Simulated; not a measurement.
Numerical settings for the berkelium ion Bk+, [Rn] 5f9 7s1. Method: scalar-relativistic Kohn-Sham, BLYP, spin-polarised, spherical densities, point nucleus; open shells are filled with parallel spins first (spin-orbit coupling, left out, can overturn this in heavy ions); computed with a radial shooting solver on a logarithmic mesh with Libxc functionals. The defaults (mesh step 0.008 in ln r, mesh end at 40 bohr or more with all orbitals vanishing there, Anderson mixing 0.5 over 9 steps, residual threshold near 1e-9 with the energy settled to 1e-9 hartree or 1e-11 of itself, here a cap of 74 iterations) give E = -32078.698 hartree and 5f at -8.225 eV in 15 iterations. Run on one thread of a shared host, so times are rough (Arm Neoverse V2): 0.38 s of CPU time, 0.38 s wall, 15 iterations on 2686 mesh points. Changes against that run (0 stands for a change within the tolerance of the run):

setting	iterations	converged	E (mhartree)	e(5f) (meV)	CPU (s)
mesh step in ln r 0.08	2	no	diverged	-	0.03
mesh step in ln r 0.02	15	yes	+0.00231	0	0.16
mesh step in ln r 0.2	4	no	diverged	-	0.01
mesh end (bohr) 3	14	level above zero	+2.3e+03	+1.46e+04	0.31
mesh end (bohr) 12	15	yes	+0.0111	+1.04	0.36
residual threshold 0.01	11	yes	0	+0.434	0.31
residual threshold 1e-16	74	no	0	0	0.76
mixing 1	14	yes	0	0	0.36
linear mixing, mixing 0.05	74	no	-53.7	-176	1.8
linear mixing, mixing 0.5	32	yes	0	0	0.69
mixing history 3	18	yes	0	0	0.42
iteration cap 8	8	no	+0.0142	-3.96	0.24

Settled on a wrong energy, with an occupied level pushed above zero by the early mesh end: mesh end (bohr) 3 (+2.3 hartree). Apart from these: no run marked as converged misses the energy by more than 1 mhartree. A mesh that ends early acts as a hard wall.
